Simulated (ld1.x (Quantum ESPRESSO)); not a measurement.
**polonium TM: all-electron and pseudo phase curves**

polonium, norm-conserving Troullier–Martins (Kleinman–Bylander form), made with ld1.x (Quantum ESPRESSO) 7.5 (revPBE, scalar-relativistic). Core [Xe] 4f14, reference 5d10 6s2 6p4. Waves: 6p (bound): rc 2.30 bohr; 5d (bound): rc 1.30 bohr; 6s (bound): rc 1.75 bohr. Local part: the s channel. Core correction: none.

The phase is arctan(r·u′/u) with u = r·R(r), unwrapped; energies in Ry, scanned from -4 to 5 Ry. A pole is an energy at which the radial function vanishes at the test radius. The pseudo phase is shifted by a multiple of π to meet the all-electron one at the reference energy, and phase errors are pseudo minus all-electron; the curves can meet again beyond the range given. Levels narrower than the energy grid can be missing from the lists of poles.

Question: For each channel, where are the poles, and over which energies does the pseudopotential scatter like the atom?

Answer:

```json
{"channel": "s", "radius (bohr)": "2.49", "reference energy (Ry)": "-1.24", "poles, all-electron": "0.04", "poles, pseudo": "0.02", "unbroken range about the reference energy with phases within 0.05 rad": "below 2.5", "phase error 1 Ry above the reference energy (rad)": "-0.002"}
{"channel": "p", "radius (bohr)": "2.49", "reference energy (Ry)": "-0.41", "poles, all-electron": "1.99", "poles, pseudo": "1.86", "unbroken range about the reference energy with phases within 0.05 rad": "below 3.6", "phase error 1 Ry above the reference energy (rad)": "-0.005"}
{"channel": "d", "radius (bohr)": "2.49", "reference energy (Ry)": "-2.44", "poles, all-electron": "-2.33", "poles, pseudo": "-2.33", "unbroken range about the reference energy with phases within 0.05 rad": "below 0.4", "phase error 1 Ry above the reference energy (rad)": "+0.004"}
```

Phases in the d channel:

```
E (Ry)  all-electron  pseudo
 -4.00         1.349   1.350
 -3.76         1.337   1.338
 -3.52         1.322   1.323
 -3.28         1.300   1.301
 -3.04         1.262   1.264
 -2.80         1.169   1.171
 -2.56         0.294   0.300
 -2.32        -1.577  -1.577
 -2.08        -1.708  -1.707
 -1.84        -1.758  -1.755
 -1.60        -1.789  -1.786
 -1.36        -1.815  -1.811
 -1.12        -1.840  -1.835
 -0.88        -1.866  -1.859
 -0.64        -1.895  -1.885
 -0.40        -1.929  -1.916
 -0.16        -1.970  -1.952
  0.08        -2.022  -1.996
  0.32        -2.091  -2.051
  0.56        -2.186  -2.125
  0.80        -2.323  -2.226
  1.04        -2.533  -2.370
  1.28        -2.851  -2.584
  1.52        -3.276  -2.894
  1.76        -3.690  -3.285
  2.00        -3.993  -3.663
  2.24        -4.190  -3.947
  2.48        -4.321  -4.141
  2.72        -4.411  -4.273
  2.96        -4.477  -4.365
  3.20        -4.527  -4.433
  3.44        -4.566  -4.485
  3.68        -4.598  -4.526
  3.92        -4.625  -4.559
  4.16        -4.648  -4.587
  4.40        -4.668  -4.610
  4.64        -4.686  -4.630
  4.88        -4.703  -4.648
```

The calculation behind this took 2.7 s (wall time) on one thread (processor not recorded).
